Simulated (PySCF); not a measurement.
**Radial density of Fm⁵⁶⁺ (fermium, charge +56)**

UHF, [Kr] 4d8, high-spin 3F determinant. Computed with PySCF 2.14 in an uncontracted even-tempered set (18 s from 8.3 bohr⁻², ratio 2.5; 14 p from 11 bohr⁻², ratio 2.5; 8 d from 11 bohr⁻², ratio 2.5; 4 f from 50 bohr⁻², ratio 2.7; 3 g from 75 bohr⁻², ratio 2.7), with scalar relativity by spin-free X2C-1e.

| r (bohr) | 4πr²ρ (e/bohr) | 4πr²(ρα − ρβ) |
| --- | --- | --- |
| 0.0118 | 134.7 | 0.0077 |
| 0.0199 | 142.3 | 0.0874 |
| 0.0334 | 199.9 | 0.6807 |
| 0.0562 | 164.3 | 2.8819 |
| 0.0946 | 184.6 | 3.3245 |
| 0.159 | 103.1 | 0.4076 |
| 0.268 | 85.45 | 9.6133 |
| 0.450 | 12.66 | 1.6484 |
| 0.757 | 0.03686 | 0.0062 |

Densities and radii are taken from the X2C orbitals without a picture-change correction, which distorts them close to the nucleus.

Spin-orbit coupling is strong in this species (close to jj coupling), so the high-spin LS determinant is a model state, not a physical level.
